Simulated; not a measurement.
Gas-phase electronic energies from the program, PBE0-D4/def2-TZVP geometries. CCSD(T)/CBS adds triple-zeta CCSD(T) − MP2 to the extrapolated MP2 energy (def2 sets, frozen cores). This one scheme is used for every species. Functionals use def2-TZVPP. B3LYP here is the variant with VWN-RPA as its local correlation; programs differ in this. For Ge outer-core shells are correlated without core-valence functions, which leaves a few kJ/mol of doubt a bond. Scalar relativity is left out up to krypton. One conformer a species, not always the lowest.

`C[SiH](N)O` + `[OH][GeH2][OH]` → `C[SiH](O)[O][GeH2][OH]` + NH₃  (ligand exchange at the Si–N bond)

```json
{"level": "B3LYP-D4", "ΔE (kcal/mol)": "-18.4"}
{"level": "MP2/def2-QZVPP", "ΔE (kcal/mol)": "-18.0"}
```

(1) What does CCSD(T)/CBS give? (Estimate.)

Largest T1 diagnostic among the species: 0.012.

Answers

(1) The calculation gave: -18.0 kcal/mol. The listed levels differ from it by -0.4, 0.0 kcal/mol.

From PBE to PBE0 (25 % exact exchange), in def2-TZVPP and without D4, ΔE moves by −0.8 kcal/mol. The D4 term adds −2.4 kcal/mol with B3LYP and −1.4 kcal/mol with PBE0; it sums over pairs of atoms, weighted by their polarisabilities, and B3LYP, whose exchange is more repulsive, gets the larger term.

CCSD(T)/CBS has its own doubt, a few kJ/mol and more with outer-core shells, so smaller differences from it don't rank the levels.

Wall-clock times of runs on species here (4 to 14 atoms): PBE0-D4/def2-TZVPP single point (4 runs), 0.46 to 3.5 s each on 2 threads, plus one NVIDIA H100 GPU for one of the runs; PBE0-D4/def2-TZVP vibrational analysis (3 runs), 7.5 s to 2.5 min each on 2 threads. The processor was AMD EPYC 7R13 (where recorded). Some hosts and some GPUs were shared with other jobs. The program was a development build.
